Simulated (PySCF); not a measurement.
Finite-field polarisability of I²⁺ (iodine, charge +2)

[Kr] 4d10 5s2 5p3, high-spin 4S determinant. Computed with PySCF 2.14 in aug-cc-pwCVDZ-PP with ECP28MDF (6s5p4d1f, 48 functions), with scalar relativity through the core potential. Frozen: 4s2 4p6 4d10. Energy changes in a uniform field (μhartree):

```json
{"axis": "x", "F (au)": "0.0037", "HF": "-97.361", "MP2": "-94.445", "CCSD": "-93.909", "CCSD(T)": "-93.978"}
{"axis": "x", "F (au)": "0.0074", "HF": "-389.471", "MP2": "-377.810", "CCSD": "-375.672", "CCSD(T)": "-375.947"}
```

(1) Derive α along x at CCSD(T) from the two fields.

(2) And the mean polarisability at each level?

A double-zeta set is small for polarisabilities.

Answers

(1) With ΔE = −αF²/2 − γF⁴/24, α = −(16 ΔE(F) − ΔE(2F))/(6F²) = 13.73 bohr³.

(2) HF 14.22, MP2 13.80, CCSD 13.72, CCSD(T) 13.73 bohr³.
